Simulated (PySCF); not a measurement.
C$_{3}$H$_{7}$AlO$_{2}$, singlet, geometry from GFN2-xTB (such geometries of metal compounds can be far from the true shape); PBE/6-31G, IEF-PCM(n-hexane) in PySCF.

The PySCF input:
```python
from pyscf import gto, scf, dft, solvent

mol = gto.M(
    atom='''
Al    0.228026    0.464488    0.358334
C    -1.600286    0.959361   -0.223346
C    -2.345798    0.179101   -0.992409
H    -2.005900    1.912110    0.103636
H    -3.345041    0.449130   -1.311038
H    -1.985058   -0.776643   -1.341455
O     1.018123    1.545473    1.312144
H     1.519871    2.128604    1.861600
O     0.822329   -0.989814   -0.154017
C     1.271363   -2.224898   -0.618223
H     1.139629   -2.290029   -1.701945
H     2.331658   -2.355980   -0.384915
H     0.705208   -3.032187   -0.145375
''',
    basis='6-31g',
    charge=0,
    spin=0,
    verbose=4,
)

mf = dft.RKS(mol)
mf.xc = 'pbe'
mf = mf.PCM()
mf.with_solvent.method = 'IEF-PCM'
mf.with_solvent.eps = 1.8819
mf.kernel()
mf.analyze()
```

Q: Write the output that PySCF gives for this input, abridged.

A: 
```
PySCF version 2.14.0

[INPUT] verbose = 4
[INPUT] num. atoms = 13
[INPUT] num. electrons = 54
[INPUT] charge = 0
[INPUT] spin (= nelec alpha-beta = 2S) = 0
[INPUT] symmetry False subgroup None
[INPUT] Mole.unit = angstrom
[INPUT] Symbol           X                Y                Z      unit          X                Y                Z       unit  Magmom
[INPUT]  1 Al     0.228026000000   0.464488000000   0.358334000000 AA    0.430906689280   0.877755108147   0.677153121120 Bohr   0.0
[INPUT]  2 C     -1.600286000000   0.959361000000  -0.223346000000 AA   -3.024102260976   1.812929544589  -0.422062771017 Bohr   0.0
[INPUT]  3 C     -2.345798000000   0.179101000000  -0.992409000000 AA   -4.432915763552   0.338451838636  -1.875381213553 Bohr   0.0
[INPUT]  4 H     -2.005900000000   1.912110000000   0.103636000000 AA   -3.790601633265   3.613364220042   0.195843656645 Bohr   0.0
[INPUT]  5 H     -3.345041000000   0.449130000000  -1.311038000000 AA   -6.321211365441   0.848732694326  -2.477502758898 Bohr   0.0
[INPUT]  6 H     -1.985058000000  -0.776643000000  -1.341455000000 AA   -3.751215961377  -1.467642566561  -2.534982558428 Bohr   0.0
[INPUT]  7 O      1.018123000000   1.545473000000   1.312144000000 AA    1.923973631121   2.920520702910   2.479592795991 Bohr   0.0
[INPUT]  8 H      1.519871000000   2.128604000000   1.861600000000 AA    2.872139934669   4.022478587654   3.517914153490 Bohr   0.0
[INPUT]  9 O      0.822329000000  -0.989814000000  -0.154017000000 AA    1.553976594287  -1.870477374260  -0.291049948527 Bohr   0.0
[INPUT] 10 C      1.271363000000  -2.224898000000  -0.618223000000 AA    2.402527874905  -4.204447875093  -1.168272153907 Bohr   0.0
[INPUT] 11 H      1.139629000000  -2.290029000000  -1.701945000000 AA    2.153586693612  -4.327527627312  -3.216209929073 Bohr   0.0
[INPUT] 12 H      2.331658000000  -2.355980000000  -0.384915000000 AA    4.406195036151  -4.452156954953  -0.727383931237 Bohr   0.0
[INPUT] 13 H      0.705208000000  -3.032187000000  -0.145375000000 AA    1.332649980852  -5.730002988467  -0.274718935359 Bohr   0.0

nuclear repulsion = 273.028719770512
number of shells = 46
number of NR pGTOs = 184
number of NR cGTOs = 72
basis = 6-31g
ecp = {}

******** <class 'pyscf.solvent._attach_solvent.PCMRKS'> ********
method = PCMRKS
initial guess = minao
damping factor = 0
level_shift factor = 0
DIIS = <class 'pyscf.scf.diis.CDIIS'>
diis_start_cycle = 1
diis_space = 8
diis_damp = 0
SCF conv_tol = 1e-09
SCF conv_tol_grad = None
SCF max_cycles = 50
direct_scf = True
direct_scf_tol = 1e-13
XC library pyscf.dft.libxc version 7.1.2
    S. Lehtola, C. Steigemann, M. J. T. Oliveira, and M. A. L. Marques,  SoftwareX 7, 1–5 (2018)
XC functionals = pbe
    J. P. Perdew, K. Burke, and M. Ernzerhof,  Phys. Rev. Lett. 77, 3865 (1996)
    J. P. Perdew, K. Burke, and M. Ernzerhof,  Phys. Rev. Lett. 78, 1396 (1997)
    J. P. Perdew, K. Burke, and M. Ernzerhof,  Phys. Rev. Lett. 77, 3865 (1996)
    J. P. Perdew, K. Burke, and M. Ernzerhof,  Phys. Rev. Lett. 78, 1396 (1997)
radial grids:
    Treutler-Ahlrichs [JCP 102, 346 (1995); DOI:10.1063/1.469408] (M4) radial grids

becke partition: Becke, JCP 88, 2547 (1988); DOI:10.1063/1.454033
pruning grids: <function nwchem_prune>
grids dens level: 3
symmetrized grids: False
atomic radii adjust function: <function treutler_atomic_radii_adjust>
small_rho_cutoff = 0
******** <class 'pyscf.solvent.pcm.PCM'> (In testing) ********

WARN: PCM is an experimental feature. It is still in testing.
Features and APIs may be changed in the future.

lebedev_order = 29 (302 grids per sphere)
eps = 1.8819
frozen = False
Set gradient conv threshold to 3.16228e-05
Initial guess from minao.
tot grids = 158360
PCM E_diel = -0.000302827287556014
Solvent Energy = -0.000302827287556014
init E= -511.297636120441
  HOMO = -0.327676384243611  LUMO = -0.111736528632122  gap/eV = 5.87602
PCM E_diel = -0.00544370660465078
Solvent Energy = -0.00544370660465078
cycle= 1 E= -510.58475604493  delta_E= 0.713  |g|= 1.24  |ddm|= 3.34
  HOMO = -0.0149710906736986  LUMO = 0.0525296643187232  gap/eV = 1.83679
PCM E_diel = -0.00732982394757101
Solvent Energy = -0.00732982394757101
cycle= 2 E= -509.39323839158  delta_E= 1.19  |g|= 2.61  |ddm|= 3.33
  HOMO = -0.196939349405975  LUMO = -0.0192642934952221  gap/eV = 4.83478
PCM E_diel = -0.00295289221465576
Solvent Energy = -0.00295289221465576
cycle= 3 E= -510.874670721359  delta_E= -1.48  |g|= 0.294  |ddm|= 2.64
  HOMO = -0.217231971304215  LUMO = -0.0478477716330479  gap/eV = 4.60918
PCM E_diel = -0.0031330666440302
Solvent Energy = -0.0031330666440302
cycle= 4 E= -510.894081557587  delta_E= -0.0194  |g|= 0.134  |ddm|= 0.482
  HOMO = -0.217227991924421  LUMO = -0.0366338534685904  gap/eV = 4.91422
PCM E_diel = -0.00291139658090818
Solvent Energy = -0.00291139658090818
cycle= 5 E= -510.899056685742  delta_E= -0.00498  |g|= 0.0333  |ddm|= 0.15
  HOMO = -0.214785335491018  LUMO = -0.0357044751047955  gap/eV = 4.87304
PCM E_diel = -0.00288567612318768
Solvent Energy = -0.00288567612318768
cycle= 6 E= -510.899279846566  delta_E= -0.000223  |g|= 0.0125  |ddm|= 0.0354
  HOMO = -0.215576110080773  LUMO = -0.0355287194327496  gap/eV = 4.89934
PCM E_diel = -0.00288254269216284
Solvent Energy = -0.00288254269216284
cycle= 7 E= -510.899313500871  delta_E= -3.37e-05  |g|= 0.00199  |ddm|= 0.012
  HOMO = -0.215777574558583  LUMO = -0.0355409481033637  gap/eV = 4.90449
PCM E_diel = -0.0028855642505391
Solvent Energy = -0.0028855642505391
cycle= 8 E= -510.899314174277  delta_E= -6.73e-07  |g|= 0.00132  |ddm|= 0.00283
  HOMO = -0.215791921192742  LUMO = -0.0355694828128232  gap/eV = 4.90410
PCM E_diel = -0.00288605589003325
Solvent Energy = -0.00288605589003325
cycle= 9 E= -510.899314615995  delta_E= -4.42e-07  |g|= 0.000241  |ddm|= 0.00115
  HOMO = -0.215784306789276  LUMO = -0.0355777245173285  gap/eV = 4.90367
PCM E_diel = -0.00288598943406665
Solvent Energy = -0.00288598943406665
cycle= 10 E= -510.899314629466  delta_E= -1.35e-08  |g|= 7.86e-05  |ddm|= 0.000276
  HOMO = -0.215788676984195  LUMO = -0.035574772388683  gap/eV = 4.90387
PCM E_diel = -0.0028859614026
Solvent Energy = -0.0028859614026
cycle= 11 E= -510.899314631112  delta_E= -1.65e-09  |g|= 1.36e-05  |ddm|= 0.000105
  HOMO = -0.21578983545901  LUMO = -0.0355751296017708  gap/eV = 4.90389
PCM E_diel = -0.00288598487478969
Solvent Energy = -0.00288598487478969
cycle= 12 E= -510.899314631194  delta_E= -8.27e-11  |g|= 1.4e-06  |ddm|= 3.12e-05
  HOMO = -0.215789485954649  LUMO = -0.035574962759384  gap/eV = 4.90389
PCM E_diel = -0.00288597945669754
Solvent Energy = -0.00288597945669754
Extra cycle  E= -510.899314631191  delta_E= 3.64e-12  |g|= 2.9e-06  |ddm|= 4.03e-06
converged SCF energy = -510.899314631191
**** SCF Summaries ****
Total Energy =                        -510.899314631190578
Nuclear Repulsion Energy =             273.028719770511998
One-electron Energy =                -1246.101056587851645
Two-electron Energy =                  462.175908165605733
Two-electron Coulomb Energy =          516.563243388709338
DFT Exchange-Correlation Energy =      -54.387335223103598
HOMO-LUMO gap [eV] =                     4.903886957076599
**** MO energy ****
MO #1   energy= -55.3950580534554  occ= 2
MO #2   energy= -18.7404029671539  occ= 2
MO #3   energy= -18.7347313712472  occ= 2
MO #4   energy= -9.92787055191418  occ= 2
MO #5   energy= -9.88203783489616  occ= 2
MO #6   energy= -9.87033590751174  occ= 2
MO #7   energy= -3.94506593153844  occ= 2
MO #8   energy= -2.5502328643586   occ= 2
MO #9   energy= -2.54779328216239  occ= 2
MO #10  energy= -2.5446983489111   occ= 2
MO #11  energy= -0.891387784714551 occ= 2
MO #12  energy= -0.870329204676005 occ= 2
MO #13  energy= -0.674901588178629 occ= 2
MO #14  energy= -0.608373687197775 occ= 2
MO #15  energy= -0.497868924947625 occ= 2
MO #16  energy= -0.473563842803733 occ= 2
MO #17  energy= -0.425608691022302 occ= 2
MO #18  energy= -0.396326509969868 occ= 2
MO #19  energy= -0.387290018478896 occ= 2
MO #20  energy= -0.384243250838486 occ= 2
MO #21  energy= -0.344171061745348 occ= 2
MO #22  energy= -0.26537432896173  occ= 2
MO #23  energy= -0.265256045194792 occ= 2
MO #24  energy= -0.235798836702913 occ= 2
MO #25  energy= -0.234669853390085 occ= 2
MO #26  energy= -0.221588207030516 occ= 2
MO #27  energy= -0.215789485954649 occ= 2
MO #28  energy= -0.035574962759384 occ= 0
MO #29  energy= -0.00984807890380046 occ= 0
MO #30  energy= 0.039080660009631  occ= 0
MO #31  energy= 0.0534804041899428 occ= 0
MO #32  energy= 0.0832035089850012 occ= 0
MO #33  energy= 0.111622156195784  occ= 0
MO #34  energy= 0.11804648117798   occ= 0
MO #35  energy= 0.123806375709971  occ= 0
 ** Mulliken pop on meta-lowdin orthogonal AOs  **
 ** Mulliken pop  **
 ** Mulliken atomic charges  **
charge of    0Al =      0.92738
charge of    1C =     -0.36197
charge of    2C =     -0.21082
charge of    3H =      0.12032
charge of    4H =      0.11414
charge of    5H =      0.11253
charge of    6O =     -0.70561
charge of    7H =      0.35101
charge of    8O =     -0.56277
charge of    9C =     -0.12052
charge of   10H =      0.11155
charge of   11H =      0.11230
charge of   12H =      0.11246
Dipole moment(X, Y, Z, Debye):  0.76775, -0.23813,  0.22955
```
